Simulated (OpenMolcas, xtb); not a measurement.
**C2H4AlCl (SMILES C=[CH][AlH][Cl]): methods side by side**

C2H4AlCl has 8 atoms, charge 0, and is taken as a singlet. As SMILES, `C=[CH][AlH][Cl]`. Geometry: relaxed at PBE0-D4/def2-TZVP. This is one conformer, not always the lowest.

```xyz
8

C    -0.3605    1.3038   -0.3106
C     0.4556    0.4789    0.3503
Al    0.2796   -1.4373    0.2127
Cl   -1.2642   -2.1561   -1.0229
H    -1.1562    0.9303   -0.9510
H    -0.2768    2.3870   -0.2466
H     1.2268    0.9360    0.9708
H     1.1878   -2.4998    0.9416
```

Each level gives the dipole moment (D). The values are calculated.

| level | kind | program | value (D) | CPU time |
| --- | --- | --- | --- | --- |
| GFN1-xTB | semi-empirical | xtb | 2.97 | – |
| HF/def2-SVP | Hartree–Fock | OpenMolcas | 1.91 | 9.4 s |
| SVWN5/def2-SVP | LDA | OpenMolcas | 1.68 | 27 s |
| PBE/def2-SVP | GGA | OpenMolcas | 1.68 | 36 s |
| r2SCAN/def2-SVP | meta-GGA | OpenMolcas | 1.79 | 46 s |
| BHLYP/def2-SVP | global hybrid | OpenMolcas | 1.79 | 32 s |
| PBE0/def2-SVP | global hybrid | OpenMolcas | 1.78 | 34 s |

The values span 1.68 to 2.97 D. Magnitudes only. CPU times are rough (shared hosts, several kinds of processor).

Hardware for the timed runs behind this: one thread of Intel Xeon Platinum 8259CL (Skylake/Cascade Lake). The machines were shared with other jobs.
